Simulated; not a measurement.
Minus the highest occupied eigenvalue as an estimate of the ionisation energy, Lr20+ to Lr39+. The LB94 potential has the -1/r tail that LDA and GGA lack but no energy functional. Method: scalar-relativistic Kohn-Sham, LB94 model potential, spin-polarised, spherical densities, finite nucleus; open shells are filled with parallel spins first (spin-orbit coupling, left out, can overturn this in heavy ions); Fermi nuclear charge, rms radius 5.95 fm (estimated from 0.836 A^(1/3) + 0.57 fm); computed with a radial shooting solver on a logarithmic mesh with Libxc functionals.

species           configuration     HOMO  -e(HOMO) (eV)  <r> (bohr)  IE, NIST (eV)    kind
Lr20+                  [Hg] 5f3    5f up         438.29       0.750            459  theory
Lr21+                  [Hg] 5f2    5f up         468.23       0.739            487  theory
Lr22+                  [Hg] 5f1    5f up         498.76       0.729            510  theory
Lr23+    [Xe] 4f14 5d10 5f1 6s1    5f up         526.18       0.723            540  theory
Lr24+        [Xe] 4f14 5d10 5f1    5f up         554.44       0.719            560  theory
Lr25+            [Xe] 4f14 5d10       5d         756.56       0.642            745  theory
Lr26+             [Xe] 4f14 5d9  5d down         791.80       0.637            779  theory
Lr27+             [Xe] 4f14 5d8  5d down         827.49       0.632            814  theory
Lr28+             [Xe] 4f14 5d7  5d down         863.63       0.626            852  theory
Lr29+             [Xe] 4f14 5d6  5d down         900.28       0.621            888  theory
Lr30+             [Xe] 4f14 5d5    5d up         940.35       0.618            922  theory
Lr31+             [Xe] 4f14 5d4    5d up         977.63       0.614            985  theory
Lr32+             [Xe] 4f14 5d3    5d up         1015.3       0.609           1020  theory
Lr33+             [Xe] 4f14 5d2    5d up         1053.5       0.604           1061  theory
Lr34+             [Xe] 4f14 5d1    5d up         1092.1       0.599           1098  theory
Lr35+                 [Xe] 4f14       5p         1318.8       0.555           1280  theory
Lr36+    [Kr] 4d10 4f14 5s2 5p5  5p down         1360.8       0.551           1320  theory
Lr37+    [Kr] 4d10 4f14 5s2 5p4  5p down         1403.4       0.548           1360  theory
Lr38+    [Kr] 4d10 4f14 5s2 5p3    5p up         1447.8       0.546           1410  theory
Lr39+    [Kr] 4d10 4f14 5s2 5p2    5p up         1490.8       0.542           1570  theory

Reference values: NIST Atomic Spectra Database (exp. = measured, semi-emp. = semi-empirical, theory = theoretical value adopted there). Open shells are spherical and high-spin; term and fine-structure splittings are not resolved. Spin-orbit splitting is averaged out at the scalar-relativistic level.

Time and hardware: 20 timed runs behind this took 0.26 to 0.37 s of wall time each (median 0.3 s), on one thread (processor not recorded).
